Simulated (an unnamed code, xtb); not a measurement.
Species: BaF2, net charge 0, triplet state (an excited state; the ground state is a closed-shell singlet, and all values below are for the triplet). 
Structure (B3LYP-D3(BJ)/def2-TZVP (unnamed code) minimum search):
```xyz
3

Ba     0.0000     0.0000     0.0000
F      0.0000     0.0000     2.2922
F      0.0000     0.0000    -2.2922
```
Charge 0, spin multiplicity 3.

Harmonic wavenumbers from GFN2-xTB (xtb, at its own minimum), cm⁻¹: 38, 38, 269, 296.

Q: Give the harmonic wavenumbers at B3LYP-D3(BJ)/def2-TZVP (unnamed code, finite differences of forces, unscaled).

A: 64, 64, 296, 298 cm⁻¹. Zero-point energy 1.0 kcal/mol.

Q: From these and the geometry, give the ideal-gas thermochemistry at 298.15 K and 1 atm (rigid rotor, harmonic oscillator).

A: Point group D∞h, rotational symmetry number 2. Rotational constants 2.531, 2.531 GHz. S(trans) 41.39, S(rot) 16.12, S(vib) 11.52, S(elec, spin only) 2.18, S 71.2 cal/(mol K). H(298) - H(0) 3.62 kcal/mol; G - E(el) -16.6 kcal/mol.
